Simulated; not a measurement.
C3H9S3Tb⁺, that is Tb(SMe)3 with one electron fewer. Total charge 1; sextet. Geometry r2SCAN-D4/def2-SVP, that of the neutral septet; atoms count from 1.

```xyz
16

Tb    0.220    0.914    0.541
S    -1.373    0.377    2.454
C    -0.994   -1.308    1.836
H    -0.363   -1.352    0.905
H    -1.916   -1.838    1.555
H    -0.456   -1.892    2.597
S     2.659    1.097    1.179
C     3.010    1.185   -0.622
H     2.095    1.168   -1.259
H     3.621    0.327   -0.935
H     3.546    2.115   -0.856
S    -0.358    0.100   -1.818
C    -2.139   -0.178   -1.445
H    -2.415    0.116   -0.415
H    -2.382   -1.243   -1.575
H    -2.753    0.411   -2.142
```

In the def2 sets Tb takes a core potential; there is no spin–orbit coupling. With an open 4f shell the SCF may have ended on a state above the lowest. The charge 1 sextet is spin-contaminated (final ⟨S²⟩ up to 9.77, 8.75 for a pure state).

(1) Estimate the Mulliken populations from the PBE0/def2-TZVP orbitals of the program.

(2) Where does the spin sit?

(3) And the Mayer bond orders between heavy atoms (over 0.3)?

## Answers

(1) 
```
atom  charge (e)  spin (α − β)  d electrons
 Tb1        0.84          6.19        11.36
  S2       -0.07         -0.54            –
  C3       -0.37          0.01            –
  H4        0.19          0.00            –
  H5        0.21         -0.02            –
  H6        0.22         -0.01            –
  S7       -0.21         -0.26            –
  C8       -0.31          0.01            –
  H9        0.12         -0.01            –
 H10        0.20         -0.01            –
 H11        0.20          0.00            –
 S12       -0.20         -0.35            –
 C13       -0.34          0.00            –
 H14        0.14         -0.01            –
 H15        0.19         -0.01            –
 H16        0.20          0.00            –
```
Mulliken values depend strongly on the basis.

(2) Summed by element: Tb 6.19, S -1.15, C 0.02, H -0.07, of 5 unpaired in all. Largest on single atoms: Tb1 6.19, S2 -0.54, S12 -0.35.

(3) Tb1–S2 0.94 (2.55 Å); Tb1–S7 1.14 (2.53 Å); Tb1–S12 1.06 (2.56 Å); S2–C3 1.00 (1.83 Å); S7–C8 0.96 (1.84 Å); S12–C13 0.99 (1.84 Å).
